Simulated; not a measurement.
Values are calculated unless marked as measured or tabulated.
Task: These are the eigenvalues of the occupied orbitals of an atom or ion with whole-number occupations (hartree). Level of theory: scalar-relativistic Kohn-Sham, LDA (Slater exchange, Perdew-Wang correlation), spin-unpolarised, spherical densities, point nucleus (a radial shooting solver on a logarithmic mesh with Libxc functionals).

1s: -7881.885
2s: -1636.563
2p: -1179.497
3s: -442.2741
3p: -321.3598
3d: -256.5861
4s: -128.9233
4p: -90.02362
4d: -65.44147
4f: -43.30192
5s: -34.99191
5p: -21.92687
5d: -12.83612
6s: -7.16155
5f: -4.61658
6p: -3.47137
6d: -0.97203
7s: -0.81801
7p: -0.19823

Which element is it, and in what charge state? The configuration may be excited.

Result: Z = 116, livermorium, charge 0: Lv in [Rn] 5f14 6d10 7s2 7p4. The list shows which subshells hold electrons but not how many an open one holds; the 1s level, -7881.9 hartree, gives Z - s = 125.6 by -(Z - s)^2/2, which with screening and relativity narrows Z to a few neighbours, and the depths of the outer levels then fix element, charge and occupations together.

The calculation behind this took 0.22 s on one thread (processor not recorded).
